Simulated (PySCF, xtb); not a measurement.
In(H)2(Me)(NH3) (CH₈InN), SMILES N.[CH3][InH2] (of its parts, which are bonded in the computed structure), neutral, multiplicity 1.

GFN2-xTB in xtb 6.7.1 at its own geometry gives an orbital gap of 5.58 eV and a dipole moment of 5.10 D.

Geometry: PBE0-D3(BJ)/def2-SVP. The structure was generated by enumeration; whether it is a known compound was not checked. The def2 effective core potentials stand for the cores of In; spin–orbit coupling is left out.

Problem. What does CAM-B3LYP/def2-TZVP (PySCF) give? (The exact figures need the calculation; the answer reports its results.)

Solution. gap 8.43 eV (levels -8.13 and 0.30 eV), dipole 4.62 D.
